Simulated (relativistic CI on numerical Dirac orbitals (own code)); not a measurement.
# Electric-dipole lines of Fm¹⁷⁺

Computed by Dirac-Coulomb-Breit CI, KLI orbitals optimised for each configuration, model QED (radiative potential, 1s self-energy scaled to tabulated hydrogen-like ionisation energies), unscaled Slater integrals (own radial code, finite nucleus).

Configurations in the expansion (outside the closed core [Xe] 4f14 5d10): 5f3.6s2, 5f2.6s2.6p, 5f5, 5f3.6s.6p, 5f4.6s, 5f2.6s.6p2, 5f.6s2.6p.6d, 5f2.6s2.5g, 5f2.6s2.6d, 5f.6s2.6p.7s, 5f2.6s2.7s, 5f.6s2.6p2, 6s2.6p3, 5f.6s.6p3, 6s2.5g.6p2, 6s2.6p2.6d, 6s2.6p2.7s. Double excitations out of closed p, d and f shells are left out; levels of such configurations are missing from the list, as are those of other unlisted configurations, and high levels can miss mixing partners.

| λ vac (nm) | Lower | Upper | A (s⁻¹) | gf | Branching (%) |
| --- | --- | --- | --- | --- | --- |
| 37.684 | 5f3.6s2 4I°_9/2 [1] | 5f3.6s.6p 2H_9/2 [140] | 5.20e+08 | 1.11e-01 | 17.4 |
| 39.193 | 5f2.6s2.6p 4I°_9/2 [4] | 5f4.6s 4H_9/2 [173] | 8.23e+08 | 1.89e-01 | 26.3 |
| 40.272 | 5f3.6s2 4I°_13/2 [7] | 5f3.6s.6p 4K_11/2 [191] | 1.71e+09 | 4.99e-01 | 62.2 |
| 40.478 | 5f3.6s2 2G°_9/2 [6] | 5f3.6s.6p 2F_7/2 [180] | 1.53e+09 | 3.01e-01 | 67.2 |
| 40.585 | 5f3.6s2 4I°_11/2 [3] | 5f3.6s.6p 2H_9/2 [140] | 2.13e+09 | 5.27e-01 | 71.5 |
| 40.662 | 5f3.6s2 4I°_13/2 [7] | 5f3.6s.6p 4K_13/2 [184] | 8.53e+08 | 2.96e-01 | 43.3 |
| 40.713 | 5f2.6s2.6p 4I°_9/2 [4] | 5f2.6s.6p2 4H_7/2 [144] | 2.25e+09 | 4.48e-01 | 62.7 |
| 41.121 | 5f3.6s2 4I°_13/2 [7] | 5f4.6s 4H_13/2 [171] | 1.25e+09 | 4.44e-01 | 68.3 |
| 41.786 | 5f3.6s2 4I°_13/2 [7] | 5f4.6s 4I_13/2 [159] | 5.43e+08 | 1.99e-01 | 49.7 |
| 42.121 | 5f3.6s2 4F°_3/2 [2] | 5f3.6s.6p 4D_3/2 [109] | 1.66e+09 | 1.77e-01 | 68.7 |
| 42.208 | 5f3.6s2 4I°_9/2 [1] | 5f3.6s.6p 2I_11/2 [87] | 1.66e+09 | 5.31e-01 | 71.1 |
| 42.274 | 5f3.6s2 4I°_11/2 [3] | 5f3.6s.6p 4K_11/2 [114] | 2.29e+09 | 7.37e-01 | 77.8 |
| 42.453 | 5f3.6s2 4I°_9/2 [1] | 5f3.6s.6p 4H_9/2 [86] | 1.45e+09 | 3.91e-01 | 62.3 |
| 42.502 | 5f3.6s2 4I°_11/2 [3] | 5f4.6s 6G_11/2 [112] | 8.10e+08 | 2.63e-01 | 59.9 |
| 42.725 | 5f3.6s2 4I°_9/2 [1] | 5f4.6s 6G_7/2 [83] | 7.89e+08 | 1.73e-01 | 77.7 |
| 42.976 | 5f3.6s2 4I°_9/2 [1] | 5f4.6s 6F_7/2 [81] | 1.77e+09 | 3.91e-01 | 93.7 |
| 42.980 | 5f3.6s2 4G°_5/2 [5] | 5f3.6s.6p 4F_3/2 [122] | 1.69e+09 | 1.87e-01 | 68.2 |
| 43.578 | 5f3.6s2 4I°_9/2 [1] | 5f4.6s 4G_7/2 [79] | 1.07e+09 | 2.44e-01 | 87.8 |
| 46.171 | 5f3.6s2 4I°_11/2 [3] | 5f3.6s.6p 4H_9/2 [86] | 7.52e+08 | 2.40e-01 | 32.4 |
| 49.633 | 5f3.6s2 4I°_9/2 [1] | 5f3.6s.6p 6K_9/2 [69] | 4.12e+08 | 1.52e-01 | 87.2 |

Terms are leading LS components. Brackets give the number of a level in order of energy, since labels repeat. The list gives strong lines, with weight on those to low levels, without lines whose two gauges differ by over a factor of 2.5, among the lowest 200 of 1930 levels, so that lines to higher ones, which can be the strongest, are missing. Levels whose partners in the same complex of configurations lie outside the list can be far off, and so can their lines. Rates are taken at the computed energies, electric ones in the length gauge.

At this charge transitions that keep the count of f electrons are usually good to a few per cent. Terms inside the open d or f shell come out 10 to 20 % too wide with unscaled integrals. Levels that differ in their count of f electrons can be misplaced by several ten thousand cm⁻¹, since the correlation energy of f electrons is missing or only estimated; rates across such gaps can be off by orders of magnitude.

LS names give the leading component of a level, which can be under half, so a name can repeat, a term be missing and a line seem to break the LS rules.

Timing: the run behind this needed 1.9 s of wall time on one thread of Intel Xeon 6975P-C (Granite Rapids). The host was shared, so the time is rough.
